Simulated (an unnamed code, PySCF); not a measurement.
System: 3-fluorocyclobutan-1-one, C$_{4}$H$_{5}$FO (charge 0, singlet). 
Geometry from a B3LYP-D3(BJ)/def2-TZVP (unnamed code) optimisation:
```xyz
11

O      1.4156     1.8265     0.0167
C      0.6833     0.8831     0.0023
C      0.8879    -0.6179    -0.2294
C     -0.6449    -0.7395    -0.3775
F     -1.2229    -1.6932     0.4459
C     -0.8365     0.7155     0.1046
H      1.2403    -1.1215     0.6738
H      1.5163    -0.9040    -1.0716
H     -0.9887    -0.9296    -1.3933
H     -1.4467     1.3872    -0.4977
H     -1.1774     0.7480     1.1421
```

Dipole moments at this geometry, in debye (magnitudes).

| level | program | dipole (D) |
|---|---|---|
| HF/def2-TZVPD | PySCF | 1.98 |
| PBE/def2-TZVPD | unnamed code | 1.64 |
| BLYP/def2-TZVPD | unnamed code | 1.65 |
| r2SCAN/def2-TZVPD | unnamed code | 1.69 |
| BHLYP/def2-TZVPD | unnamed code | 1.83 |
| r2SCANh/def2-TZVPD | unnamed code | 1.72 |
| M06-2X/def2-TZVPD | PySCF | 1.74 |
| HSE06/def2-TZVPD | unnamed code | 1.72 |
| CAM-B3LYP/def2-TZVPD | unnamed code | 1.77 |
| LC-wPBE/def2-TZVPD | unnamed code | 1.76 |
| wB97M-V/def2-TZVPD | unnamed code | 1.73 |
| wB97X-V/def2-TZVPD | unnamed code | [?] |
| CCSD(T)/aug-cc-pVDZ | unnamed code | [?] |

Fill in the missing entries.


- wB97X-V/def2-TZVPD, dipole (D): 1.75
- CCSD(T)/aug-cc-pVDZ, dipole (D): 1.61
